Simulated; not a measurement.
**A small benchmark: atomisation enthalpy at 298 K**

8 molecules with halogens; the atomisation enthalpy at 298 K in kJ/mol, computed less measured. Shapes, held fixed at every level: PBE0-D4/def2-TZVP. Flexible molecules stand in one conformer, not always the lowest. Thermal terms are harmonic and unscaled (PBE0-D4/def2-TZVP); the spin-orbit lowering of the free atoms is taken from their spectra. Programs: an electronic-structure code. Measured values: Active Thermochemical Tables, NIST-JANAF tables.

Levels: A = HF/def2-TZVPP; B = SPW92/def2-TZVPP; C = wB97X-V/def2-TZVPP.

| molecule | from tabulated heats | A | B | C |
| --- | --- | --- | --- | --- |
| BCl2F (dichlorofluoroborane) | 1537 | -374 | +273 | +1 |
| SOF2 (SMILES O=S(F)F) | 1229 | -630 | +448 | +42 |
| SiH2Br2 (SMILES Br[SiH2]Br) | 1300 | -335 | +167 | +10 |
| CBrClF2 (SMILES FC(F)(Cl)Br) | 1551 | -635 | +433 | +1 |
| CH3Br (bromomethane) | 1519 | -413 | +209 | -5 |
| CHF3 (trifluoromethane) | 1869 | -612 | +420 | +4 |
| C2HF3 (trifluoroethylene) | 2378 | -802 | +567 | +15 |
| C2H4I2 (SMILES ICCI) | 2446 | -746 | +400 | -14 |

Which level does best on this set, which worst, and which err to one side?


| level | kind | mean error | mean absolute error | worst case |
| --- | --- | --- | --- | --- |
| HF/def2-TZVPP | Hartree–Fock | -568.4 | 568.4 | C2HF3 |
| SPW92/def2-TZVPP | LDA | +364.6 | 364.6 | C2HF3 |
| wB97X-V/def2-TZVPP | range-separated hybrid | +6.8 | 11.5 | SOF2 |

On this set wB97X-V/def2-TZVPP has the smallest mean absolute error and HF/def2-TZVPP the largest. HF/def2-TZVPP is too low in 8 of 8; SPW92/def2-TZVPP is too high in 8 of 8; wB97X-V/def2-TZVPP is too high in 6 of 8. The molecules' own spin-orbit lowering is left out, so errors for iodides read a little too negative. Heats of the atoms come from ATcT where it has them, that of boron, 570 kJ/mol, from recent work. The tabulated values of BCl2F, SOF2, SiH2Br2, C2HF3 are in doubt (older tables, estimates, or at odds with other calculations) and kept here. Over the 4 molecules whose values aren't doubted the mean absolute errors are A 601.5; B 365.5; C 6.0. Hartree–Fock lacks correlation and underbinds. For atoms past krypton def2 sets carry core potentials with scalar relativity. Relativity is left out for Br. The set is small.

Time and hardware: 32 timed runs behind this (inputs of 4 to 8 atoms) took 0.35 to 61 s of wall time each (median 5 s), on 2 to 4 threads of various Arm Neoverse and Intel Xeon processors (where recorded). Among them: wB97X-V/def2-TZVPP single point (8 runs), 1.8 to 7.5 s each; PBE0-D4/def2-TZVP vibrational analysis (8 runs), 11 to 61 s each. Each time covers all that its run computed. Some hosts were shared with other jobs. The program was a development build.
